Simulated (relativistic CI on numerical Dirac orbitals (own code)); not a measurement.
Radial Dirac CI calculation of Rg3+.

Command:

```sh
python run_levels.py task.json out
```

Input:

```
atom Rg  Z=111  charge=3  electrons=108
nucleus A=282  rms_radius_fm=6.0522
hamiltonian dirac-coulomb  breit=on  qed=off  c_scale=1.25
orbitals kli  potential=per-configuration
slater_scale 1
correlation none
mixing on
grid step=0.0125 r_max=242.7
scf mixing=0.4 start=green max_iterations=150 tolerance=2e-08 node_fill=0.05
configurations
  [Rn] 5f14 6d6 7s2
end
```

Output:

```
SCF 1: [Rn] 5f14 6d6 7s2
 iter      energy (Ha)   residual   last orbital (Ha)
    1    -43286.058729   2.87e+00     -2.26348
    2    -43335.203442   1.10e+00     -1.57014
    3    -43339.828634   3.57e-01     -1.36246
    4    -43340.304741   1.21e-01     -1.36353
    5    -43340.327324   1.71e-02     -1.34238
    6    -43340.325413   7.82e-03     -1.33868
    7    -43340.327594   1.29e-03     -1.34025
    8    -43340.327469   7.05e-04     -1.34011
    9    -43340.327356   6.74e-05     -1.33992
   10    -43340.327341   7.44e-06     -1.33990
   11    -43340.327343   5.58e-07     -1.33990
   12    -43340.327343   6.42e-09     -1.33990
orbital energies (Ha): 5f5/2 -4.1985  5f7/2 -4.0559  6s -5.1213  6p1/2 -3.9532  6p3/2 -3.2289  7s -1.3399  6d3/2 -1.6907  6d5/2 -1.6070
configuration averages (Ha): Dirac-Coulomb, Breit, QED
  6d6                         -43340.327343   44.138596    0.000000
levels: no., configuration, term, J, E (cm-1), weight
   1 6d6                    5D   4                0.0  0.72
   2 6d6                    5D   2             6906.5  0.47
   3 6d6                    5D   3            10191.0  0.88
   4 6d6                    5D   0            13287.2  0.66
   5 6d6                    5D   1            13847.6  0.76
   6 6d6                    3H   4            18417.6  0.26
   7 6d6                    3G   5            24023.5  0.51
   8 6d6                    3H   6            24183.4  0.80
   9 6d6                    5D   2            27527.2  0.44
  10 6d6                    3F   3            28886.7  0.44
  11 6d6                    3F   2            30143.3  0.55
  12 6d6                    3H   4            35845.7  0.51
  13 6d6                    1S   0            36331.4  0.58
  14 6d6                    3D   1            37797.0  0.70
lowest total energy -43296.373279 Ha
end: converged
```

Against the reference input this run has: QED terms off, end of the grid at 242.7 bohr, speed of light × 1.25. The reference run ends at -46036.568824 Ha with Breit and QED terms. With a changed speed of light or nuclear radius the levels are not those of the real ion, and the QED model is not rescaled.

With so few configurations and no correlation, terms lie too far apart (by 10 to 50 % or more near neutrality), their order can be wrong, and levels of other configurations are missing.

Run time about 0.15 s of CPU on one thread of Neoverse-V2 (shared host).
